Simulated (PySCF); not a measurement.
Orbital gap (eV) of eight silicon and germanium compounds: PBE beside HF, computed with PySCF for isolated molecules in the bases named; differences from unrounded values. The eight are the first of their class met in an unordered collection, after screening for sound electronic states; none was chosen by its value. Each molecule has one DFT geometry for both levels.

```csv
molecule,basis,HF,PBE,difference
"C3H7NSi, SMILES NC=C=C[SiH3]",def2-TZVP,11.68,3.48,-8.21
"CH8FNSi2, SMILES N[SiH2]C[SiH2]F",def2-TZVP,14.06,5.30,-8.75
"CH₇ClN₂Si, SMILES NC[Si@@H](N)Cl",def2-TZVP,13.29,5.02,-8.28
"C2H5NO2Si, SMILES O[Si@@H]1C=NCO1",def2-TZVP,13.69,3.85,-9.84
"H9PSi3, SMILES [SiH3]P([SiH3])[SiH3]",def2-TZVP,12.52,5.29,-7.23
"GeH6N2O, SMILES [NH2][GeH]([NH2])[OH]",def2-TZVP,14.39,5.69,-8.70
"C₃H₇FSi, SMILES C=CC[SiH2]F",def2-TZVP,13.10,5.04,-8.06
"GeH₅NO₂, SMILES [OH][GeH]([OH])[NH2]",def2-TZVP,14.86,5.83,-9.04
```

PBE lies below HF in 8 and above it in 0 of the eight; the mean signed difference is -8.51 and the largest -9.84 eV.
